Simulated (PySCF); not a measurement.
# What settings do to a single point of [La4O4]4+

The sound run of [La4O4]4+ (singlet) uses PySCF 2.14.0, RKS PBE0, La lcecp-1-SVP with ECP46, O def2-SVP; non-relativistic Hamiltonian with scalar-relativistic core potentials where named; density fitting; no spin-orbit coupling, grid (50, 194), threshold 1e-8 Eh and 55 cycles, at the relaxed geometry:

```xyz
8

La    1.2840    1.2840    1.2840
La    1.2840   -1.2840   -1.2840
La   -1.2840    1.2840   -1.2840
La   -1.2840   -1.2840    1.2840
O     0.9835    0.9835   -0.9835
O     0.9835   -0.9835    0.9835
O    -0.9835    0.9835    0.9835
O    -0.9835   -0.9835   -0.9835
```

There La1 has a Mulliken charge of 1.78 e and the dipole about the centre of mass is 0.00 D. Each run below changes one thing and starts from free metal ions and neutral atoms unless it says otherwise; with 55 cycles, smearing, a level shift and second-order steps follow where DIIS fails, and their cycles count. Energy shifts count from the sound run. On f atoms grids over 110 angular points are at least (60, 302).

```json
{"change": "start from the bare core Hamiltonian, limit 95 cycles", "outcome": "converged", "cycles": "15", "energy shift (eV)": "0.0000", "largest force component (eV/Å)": "0.00", "charge on La1 (e)": "1.78", "dipole about the centre of mass (D)": "0.00"}
{"change": "cycle limit 3", "outcome": "not converged", "cycles": "3", "energy shift (eV)": "–", "largest force component (eV/Å)": "–", "charge on La1 (e)": "–", "dipole about the centre of mass (D)": "–"}
```

One further run converged with energy shift (eV) 1.84, largest force component (eV/Å) 3.29, charge on La1 (e) 1.75, dipole about the centre of mass (D) 0.00. Which change was it?
A. grid (40, 110)
B. threshold 0.001
C. all coordinates × 0.94

C.

And the other changes listed?


| change | outcome | cycles | energy shift (eV) | largest force component (eV/Å) | charge on La1 (e) | dipole about the centre of mass (D) |
| --- | --- | --- | --- | --- | --- | --- |
| threshold 0.001 | converged | 7 | 0.0002 | 0.00 | 1.78 | 0.00 |
| grid (40, 110) | converged | 12 | 0.0111 | 0.02 | 1.78 | 0.00 |

Forces carry noise of the integration grid, about 0.01 to 0.03 eV/Å.

Cost: 7 timed runs behind this (inputs of 8 atoms; 1 unconverged or failed) lasted 2.9 s to 2.2 min of wall time each (median 17 s), on 4 threads of AMD EPYC 9R45 (Zen 5). The hosts were shared with other jobs, which can slow a run.
